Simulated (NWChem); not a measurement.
```json
[
 {"": "A", "SMILES": "Cl[Si](C)(C)C", "formula": "C3H9ClSi", "geometry optimised at": "PBE0/def2-SVP"},
 {"": "B", "SMILES": "C(I)=C", "formula": "C2H3I", "geometry optimised at": "PBE0/def2-SVP"},
 {"": "C", "SMILES": "FCBr", "formula": "CH2BrF", "geometry optimised at": "PBE0/def2-SVP"},
 {"": "D", "SMILES": "ClC(Br)Cl", "formula": "CHBrCl2", "geometry optimised at": "PBE0/def2-SVP"}
]
```

Task: Rank by dipole moment, lowest first, as NWChem gives it at Hartree-Fock/def2-TZVPD; def2 core potentials past Kr.

Result: D (1.12 D), B (1.57 D), C (1.96 D), A (2.38 D)
